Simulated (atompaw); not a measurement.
## Plane-wave convergence, PAW (atompaw) potential for phosphorus (P)

```
Element                 : P
Generator               : atompaw 4.2.0.5
Type                    : PAW
Functional              : PBEsol
Relativity              : scalar-relativistic
Frozen core             : [Ne]
Valence charge          : 5
Reference configuration : 3s2 3p2 (charge +1)
Partial waves           : 3s (bound): rc 1.50 bohr; 3s channel at -1.1 Ry: rc 1.70 bohr; 3p (bound): rc 1.70 bohr; 3p channel at 4.2 Ry: rc 1.70 bohr
Local potential         : bessel scheme, radius 1.70 bohr
Core correction         : smooth core density matched at 1.65 bohr
Augmentation charge     : sinc compensation charge, radius 1.35 bohr; PAW radius 1.70 bohr; waves and projectors: custom rrkj vanderbiltortho
```

The pseudo-atom Hamiltonian at the reference potential is diagonalised in spherical Bessel functions j_l(qr) that vanish at 20 bohr, with q² up to the cutoff. All-electron valence levels (Ry): 3s -1.7072, 3p -1.0423.

**Question.** How do the lowest levels (Ry) of each channel move with the cutoff, and are there ghosts?

**Answer.**

```
cutoff (Ry)     s #1     p #1     p #2     d #1     f #1  Σ f·Δε (mRy)
          8  -1.7007  -1.0276  -0.2271  -0.2316  -0.0498          42.3
         12  -1.7041  -1.0393  -0.2293  -0.2336  -0.0499          12.2
         15  -1.7056  -1.0412  -0.2296  -0.2338  -0.0499           5.3
         21  -1.7069  -1.0419  -0.2297  -0.2339  -0.0499           1.4
         25  -1.7069  -1.0422  -0.2297  -0.2339  -0.0499           0.9
         35  -1.7071  -1.0423  -0.2297  -0.2339  -0.0499           0.2
        400  -1.7072  -1.0423  -0.2297  -0.2339  -0.0499           0.0
```

Result: no extra level below or beside the all-electron valence levels (s, p, d, f tested); 10 mRy is reached at 15 Ry and 1 mRy at 25 Ry.

The atompaw run behind this took 0.85 s (wall time) on one thread (processor not recorded).
